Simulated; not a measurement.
Reactions of `B[SiH](F)OC`.

Calculated with an electronic-structure code (gas phase, PBE0-D4/def2-TZVP geometries, no zero-point term in ΔE). CBS: MP2 limit from def2 TZ/QZ plus the TZ coupled-cluster correction, frozen cores. This one scheme is used for every species. Functionals use def2-TZVPP. B3LYP here is the variant with VWN-RPA as its local correlation; programs differ in this. For Ga outer-core shells are correlated without core-valence functions, which leaves a few kJ/mol of doubt a bond. Scalar relativity is left out up to krypton. Each species was taken in one conformer, which may not be the lowest.

```
                                                                      reaction  CCSD(T)/CBS(def2) (kcal/mol)
`B[SiH](F)OC` + `[NH2][Ga]([NH2])[OH]` → `C[O][Ga]([NH2])[NH2]` + `B[SiH](O)F`                             ?
                          `B[SiH](F)OC` + `OB(S)Cl` → `BSB(O)Cl` + `CO[SiH2]F`                         -25.4
                                `B[SiH](F)OC` + `CCCO` → `BOCCC` + `CO[SiH2]F`                             ?
                `B[SiH](F)OC` + `C[NH][GaH2]` → `C[N](C)[GaH2]` + `B[SiH](O)F`                          -6.8
                                  `B[SiH](F)OC` + CH₃NH₂ → `B[SiH2]F` + `COCN`                          36.3
     `B[SiH](F)OC` + `[CH3][AlH][CH3]` → `[BH2][Al]([CH3])[CH3]` + `CO[SiH2]F`                           0.4
               `B[SiH](F)OC` + `C[SiH2]C(O)O` → `CO[SiH](O)F` + `BC(O)[SiH2]C`                         -54.2
```

Q: Fill in the missing values. (Best estimate.)

A: the program gave: `B[SiH](F)OC` + `[NH2][Ga]([NH2])[OH]` → `C[O][Ga]([NH2])[NH2]` + `B[SiH](O)F`: +2.0 kcal/mol; `B[SiH](F)OC` + `CCCO` → `BOCCC` + `CO[SiH2]F`: -43.6 kcal/mol.

Largest T1 diagnostic: 0.015, for `C[N](C)[GaH2]`.

Wall times of runs on species here (6 to 14 atoms): PBE0-D4/def2-TZVPP single point (19 runs), 1.1 to 12 s each; PBE0-D4/def2-TZVP vibrational analysis (15 runs), 25 s to 8.5 min each. They ran on 2 to 4 threads of various AMD EPYC, Arm Neoverse and Intel Xeon processors (where recorded). Some hosts were shared, so the times are rough. The program was a development build.
